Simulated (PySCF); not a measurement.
Intended: CH4BrFOSi (SMILES CO[SiH](F)Br), singlet, geometry from GFN2-xTB, CASSCF(4,6)/STO-3G (PySCF).

The PySCF input:
```python
from pyscf import gto, scf, mcscf
import numpy

mol = gto.M(
    atom='''
Si   -0.409578    0.417511    0.544539
F    -0.509428    1.920053   -0.001178
Br    1.433993   -0.446104   -0.206224
O    -1.516167   -0.505520   -0.144537
C    -2.912535   -0.445848   -0.134632
H    -0.433050    0.525811    1.981558
H    -3.260425    0.546643   -0.425968
H    -3.294306   -0.680916    0.860707
H    -3.278489   -1.184265   -0.847304
''',
    basis='sto-3g',
    charge=0,
    spin=0,
    verbose=4,
)

mf = scf.RHF(mol)
mf.kernel()
mc = mcscf.CASSCF(mf, 6, 4)
mc.fix_spin_(ss=0.0)
mc.max_cycle_macro = 1
mc.kernel()
occ = numpy.linalg.eigvalsh(mc.fcisolver.make_rdm1(mc.ci, mc.ncas, mc.nelecas))[::-1]
ss = mc.fcisolver.spin_square(mc.ci, mc.ncas, mc.nelecas)[0]
print('natural occupations', occ.round(4), ' <S^2>', round(ss, 4))
```

Output, abridged:

```
CAS (2e+2e, 6o), ncore = 36, nvir = 4
max_cycle_macro = 1
max_cycle_micro = 4
conv_tol = 1e-07
conv_tol_grad = None
orbital rotation max_stepsize = 0.02
orbital rotation threshold for CI restart = 0.01
augmented hessian ah_max_cycle = 30
augmented hessian ah_conv_tol = 1e-12
augmented hessian ah_linear dependence = 1e-14
augmented hessian ah_level shift = 1e-08
augmented hessian ah_start_tol = 2.5
augmented hessian ah_start_cycle = 3
augmented hessian ah_grad_trust_region = 3
kf_trust_region = 3
kf_interval = 4
ci_response_space = 4
ci_grad_trust_region = 3
with_dep4 0
natorb = False
canonicalization = True
sorting_mo_energy = False
ao2mo_level = 2
internal_rotation = False
******** <class 'pyscf.fci.addons.SpinPenaltyFCISolver'> ********
max. cycles = 50
conv_tol = 1e-08
davidson only = True
linear dependence = 1e-12
level shift = 0.001
max iter space = 12
nroots = 1
pspace_size = 400
spin = None
CASCI E = -3041.96857339650  S^2 = 0.0000000
Set conv_tol_grad to 0.000316228
macro iter   1 ( 12 JK    3 micro), CASSCF E = -3041.96861795144  dE = -4.45549417e-05  S^2 = 0.0000000
               |grad[o]|=0.00153  |grad[c]|=0.00746  |ddm|=0.00226  |maxRot[o]|=  0.1
1-step CASSCF not converged,   1 macro ( 12 JK   3 micro) steps
CASSCF canonicalization
Density matrix diagonal elements [1.99938427e+00 1.99931964e+00 1.01518766e-03 1.04027915e-04
 9.69896043e-05 7.98806364e-05]
CASSCF energy = -3041.96861795144
CASCI E = -3041.96861795144  E(CI) = -3.85309896881154  S^2 = 0.0000000
natural occupations [1.9994e+00 1.9993e+00 1.1000e-03 1.0000e-04 1.0000e-04 0.0000e+00]  <S^2> 0.0
```

Task: What went wrong, and how is it mended?

Result: max_cycle_macro is too small. The run doesn't converge: `1-step CASSCF not converged,   1 macro ( 12 JK   3 micro) steps`. Mend: leave the default.
```diff
 mc.fix_spin_(ss=0.0)
-mc.max_cycle_macro = 1
 mc.kernel()
```
The mended run converges to -3041.99954 Eh.
